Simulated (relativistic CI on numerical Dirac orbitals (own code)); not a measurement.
## Th52+: q coefficients and field-shift factors

Calculated at this level of theory: Dirac-Coulomb-Breit CI, separate exchange-only KLI orbitals for each configuration, derivatives by finite differences, unscaled Slater integrals, QED left out (own radial code, finite nucleus).

Configuration list (outside the closed core [Ar] 3d10): 4s²4p⁶4d², 4s²4p⁶4d4f, 4s²4p⁵4d³, 4s4p⁶4d²4f, 4s²4p⁶4f5s, 4s²4p⁶4f², 4s4p⁶4f³, 4p⁶4d⁴, 4p⁵4d⁵. Double excitations out of closed p, d and f shells are left out; levels of such configurations are missing from the list, as are those of other unlisted configurations, and high levels can miss mixing partners.

With x = (α/α₀)² − 1 an excitation energy changes as ω = ω₀ + qx; K = 2q/ω₀ is the relative enhancement. Terms are leading LS components, so labels can repeat. The field-shift factor is F = δν/δ⟨r²⟩ for the transition from the lowest level.

Lowest level 4s²4p⁶4d² ³F2.

```tsv
Level	ω₀ (cm⁻¹)	q (cm⁻¹)	K	F (GHz/fm²)
4s²4p⁶4d² ³P0	94178	7610	0.162	0.995
4s²4p⁶4d² ³F3	414514	442400	2.13	28.6
4s²4p⁶4d² ³P2	457341	442000	1.93	29.3
4s²4p⁶4d² ³P1	473977	444600	1.88	29.6
4s²4p⁶4d² ¹G4	476337	444700	1.87	29.7
4s²4p⁶4d² ³F4	864264	883100	2.04	57.6
4s²4p⁶4d² ¹D2	897212	887100	1.98	58.4
4s²4p⁶4d² ¹S0	991901	884300	1.78	58.1
4s²4p⁵4d³ ³D°2	1748471	127600	0.146	37
4s²4p⁵4d³ ⁵D°1	1774716	142100	0.16	39.7
4s²4p⁵4d³ ⁵D°0	1788597	127400	0.143	40.7
4s²4p⁵4d³ ³F°3	1802385	125500	0.139	35.9
4s²4p⁵4d³ ⁵F°3	2115047	562500	0.532	63.8
4s²4p⁵4d³ ⁵S°2	2142661	566500	0.529	64
4s²4p⁵4d³ ⁵G°4	2145800	565100	0.527	63.1
4s²4p⁵4d³ ⁵D°2	2168750	572300	0.528	67.9
4s²4p⁵4d³ ⁵D°1	2175305	566100	0.52	66.4
4s²4p⁵4d³ ³G°5	2185875	565200	0.517	62.9
4s²4p⁵4d³ ³P°0	2188557	561600	0.513	66.5
4s²4p⁵4d³ ³G°3	2189762	566400	0.517	67.3
4s²4p⁵4d³ ³F°4	2190924	561800	0.513	67.3
4s²4p⁵4d³ ³H°6	2193860	557100	0.508	61.1
4s²4p⁵4d³ ³G°4	2227912	563800	0.506	65.8
```

At this charge energies of transitions that change n are usually good to better than 1 %, and those within a shell (Δn = 0) to a few per cent.
